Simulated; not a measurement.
Values are calculated unless marked as measured or tabulated.
Species: Sm2+. Configuration: [Kr] 4d10 4f6 5s1.5 5p6 5d0.5 (fractional occupations, a model configuration). Level of theory: scalar-relativistic Kohn-Sham, MS2 meta-GGA, spin-polarised, spherical densities, finite nucleus; open shells are filled with parallel spins first (spin-orbit coupling, left out, can overturn this in heavy ions); meta-GGA in the generalised Kohn-Sham scheme; Fermi nuclear charge, rms radius 5.0819 fm (a radial shooting solver on a logarithmic mesh with Libxc functionals).

Local quantities along the radius. ELF = 1/(1 + alpha^2) is the electron localisation function; alpha = (tau - tau_W)/tau_unif compares the Pauli kinetic energy density with that of the uniform gas (summed over spins). tau is taken from the large components.

```
   r/bohr * ELF (the largest magnitude, 0.999, reaches the edge; | marks zero)
 0.001257 |                                                      *
 0.001691 |                                                      *
 0.002273 |                                                      *
 0.003056 |                                                      *
 0.004108 |                                                      *
 0.005524 |                                                      *
 0.007367 |                                                      *
 0.009905 |                                                     *
  0.01332 |                                                    *
   0.0179 |                                             *
  0.02407 |                            *
  0.03236 |                 *
  0.04351 |                        *
  0.05803 |                                     *
  0.07802 |                                       *
   0.1049 |                        *
    0.141 |                   *
   0.1896 |                                    *
   0.2549 |                                      *
   0.3428 |             *
   0.4572 |                         *
   0.6146 |                                        *
   0.8264 |                          *
    1.111 |                 *
    1.494 |                               *
    2.008 |                               *
      2.7 |          *
    3.601 |*
    4.842 *
     6.51 *
```

On this mesh the ELF has minima near r = 0.032, 0.12, 0.34, 1.1 bohr, which separate the shells, and maxima near 0.068 (0.75), 0.22 (0.75), 0.61 (0.74), 1.7 (0.64).

Time and hardware: the run behind this took 0.31 s on one thread of Arm Neoverse N1. The host was shared with other jobs.
